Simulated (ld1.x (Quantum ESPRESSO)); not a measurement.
# Scattering properties, PAW potential for Pb

- Element: lead (Pb)
- Generator: ld1.x (Quantum ESPRESSO) 7.5
- Type: PAW
- Functional: LDA (PZ)
- Relativity: scalar-relativistic
- Frozen core: [Kr] 4d10 4f14 5s2
- Valence charge: 20
- Reference configuration: 5p6 5d10 6s2 6p1.5 (charge +0.5)
- Partial waves: 6s (bound): rcut 1.65, rcutus 1.95 bohr; 6s channel at 2.95 Ry: rcut 1.65, rcutus 1.95 bohr; 5p (bound): rcut 1.25, rcutus 1.50 bohr; 6p (bound): rcut 1.25, rcutus 1.50 bohr; 5d (bound): rcut 1.85, rcutus 2.20 bohr; 5d channel at -0.9 Ry: rcut 1.85, rcutus 2.20 bohr
- Local potential: all-electron potential smoothed inside 1.50 bohr (lloc = -1)
- Core correction: Bessel-smoothed model core, default radius (core density twice the valence density)
- Augmentation charge: BESSEL, radius 1.05 bohr

The phase is arctan(r·u′/u) with u = r·R(r), unwrapped; energies in Ry, scanned from -9 to 5 Ry. A pole is an energy at which the radial function vanishes at the test radius. The pseudo phase is shifted by a multiple of π to meet the all-electron one at the reference energy, and phase errors are pseudo minus all-electron; the curves can meet again beyond the range given. Levels narrower than the energy grid can be missing from the lists of poles.

```tsv
channel	radius (bohr)	reference energy (Ry)	poles, all-electron	poles, pseudo	unbroken range about the reference energy with phases within 0.05 rad	phase error 1 Ry above the reference energy (rad)
s	2.40	-1.16	0.85	0.85	the whole range	-0.000
p	2.40	-0.50	-6.56, 2.91	-6.56, 2.92	the whole range	+0.000
d	2.40	-1.83	-1.57	-1.49	-1.9 to -0.1	+0.001
```

Note: ghost state, extra bound levels that the all-electron valence spectrum of the same l lacks: s at -144.7 eV (p, d not tested). A true bound ghost makes a file unfit for plane-wave use. Its overlap operator is not positive definite in a basis up to 400 Ry (lowest eigenvalue p -0.09, d -7.89), so the file is unfit for use: the generalised eigenproblem breaks down once the basis is large enough, and its test numbers describe a broken file.

Phases in the d channel:

```csv
E (Ry),all-electron,pseudo
-9.00,1.427,1.440
-8.52,1.423,1.437
-8.04,1.418,1.434
-7.56,1.412,1.431
-7.08,1.406,1.428
-6.60,1.399,1.425
-6.12,1.392,1.421
-5.64,1.383,1.418
-5.16,1.372,1.414
-4.68,1.359,1.411
-4.20,1.342,1.407
-3.72,1.319,1.405
-3.24,1.283,1.403
-2.76,1.214,1.399
-2.28,0.960,1.347
-1.80,-1.315,-1.309
-1.32,-1.673,-1.648
-0.84,-1.768,-1.768
-0.36,-1.835,-1.812
0.12,-1.907,-1.837
0.60,-2.005,-1.858
1.08,-2.168,-1.880
1.56,-2.494,-1.905
2.04,-3.172,-1.935
2.52,-3.893,-1.971
3.00,-4.252,-2.016
3.48,-4.424,-2.073
3.96,-4.522,-2.148
4.44,-4.586,-2.250
4.92,-4.631,-2.390
```

Timing: the calculation behind this needed 2.1 s of wall time on one thread (processor not recorded).
